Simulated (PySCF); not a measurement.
**Low-lying terms of Po⁴⁺ (polonium, charge +4)**

Ground state [Xe] 4f14 5d10 6s2, ¹S. All numbers are calculated (PySCF 2.14, a scalar-relativistic core potential, in aug-cc-pVTZ-PP with ECP60MDF). Vertical excitation energies in eV without spin-orbit coupling; excited terms of each kind are numbered among those the solver found. Frozen: 5s2 5p6.

```tsv
term	leading excitation	EOM-EE-CCSD
1 3P°	6s → p	12.377
1 1P°	6s → p	16.339
1 3D	6s → d	28.823
1 3S	6s → s	29.831
1 1S	6s → s	30.426
1 1D	6s → d	31.647
2 3P°	6s → p	34.966
2 1P°	6s → p	35.098
1 1F°	6s → f	35.506
1 3F°	6s → f	35.631
2 3D	6s → d	40.951
2 1D	6s → d	41.166
```

Doubly excited terms such as np² are absent. The solver can miss terms.
